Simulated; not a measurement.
Results of a calculation; reference values are marked as such.
Q: Species: Cf41+. Configuration: [Kr] 4d10 4f11 (the NIST ground configuration). Code: a radial shooting solver on a logarithmic mesh with Libxc functionals. Model: non-relativistic Kohn-Sham, LDA (Slater exchange, Perdew-Wang correlation), spin-unpolarised, spherical densities, point nucleus; relativity is left out, which matters for an element this heavy. Some entries of the table are withheld. Estimate them.

orbital,occ.,eigenvalue (eV),<1/r> (bohr^-1),<r^2> (bohr^2)
1s,2,-116014.1,97.40,0.0003180
2s,2,(1),23.17,0.004855
2p,6,-21025.94,(2),0.003556
3s,2,-6650.921,9.210,0.02876
3p,6,-6352.679,(3),0.02613
3d,10,-5795.462,9.136,0.01961
4s,2,-2724.776,4.353,0.1201
4p,6,-2583.426,4.292,(4)
4d,10,-2320.713,4.174,0.1131
4f,11,-1961.544,(5),0.09656
5s,0,-1470.751,2.416,0.3774
5p,0,(6),2.371,0.3858

A: 
(1) 2s eigenvalue (eV): -21629.24
(2) 2p <1/r> (bohr^-1): 23.22
(3) 3p <1/r> (bohr^-1): 9.181
(4) 4p <r^2> (bohr^2): 0.1186
(5) 4f <1/r> (bohr^-1): 3.995
(6) 5p eigenvalue (eV): -1404.599

Cost: the calculation behind this needed 0.09 s on one thread (processor not recorded).
